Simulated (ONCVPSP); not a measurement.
Configuration tests for aluminium (ONCV)

```
Element                 : Al (Z = 13)
Generator               : ONCVPSP 4.0.1
Type                    : optimised norm-conserving Vanderbilt (ONCV)
Functional              : PBE
Relativity              : scalar-relativistic
Frozen core             : [He]
Valence charge          : 11
Reference configuration : 2s2 2p6 3s2 3p1
Partial waves           : 2s+3s: rc 1.20 bohr, ncon 5, nbas 8, qcut 10.7 1/bohr, 2 projectors; 2p+3p: rc 1.30 bohr, ncon 4, nbas 8, qcut 10.1 1/bohr, 2 projectors; d scattering state at 0.35 Ha: rc 1.20 bohr, ncon 4, nbas 9, qcut 9 1/bohr, local
Local potential         : the d channel
Core correction         : Teter function, fcfact 4, rcfact 1.75
```

Energies are relative to the spin-unpolarised reference configuration 2s2 2p6 3s2 3p1; without spin polarisation the order of configurations can differ from experiment. Not all tests gave a result: 1 of 4 tests not solved or not reliable.

```csv
valence configuration,charge,ΔE all-electron (eV),error AE − PS (meV)
2s2 2p6 3s2 3p0,+1,5.761,+0.3
2s2 2p6 3s1 3p0,+2,24.987,-1.6
2s2 2p6 3s2 3p0.5,+0.5,2.086,0.0
```

Cost: the ONCVPSP run behind this took 3.5 s on one thread (processor not recorded).
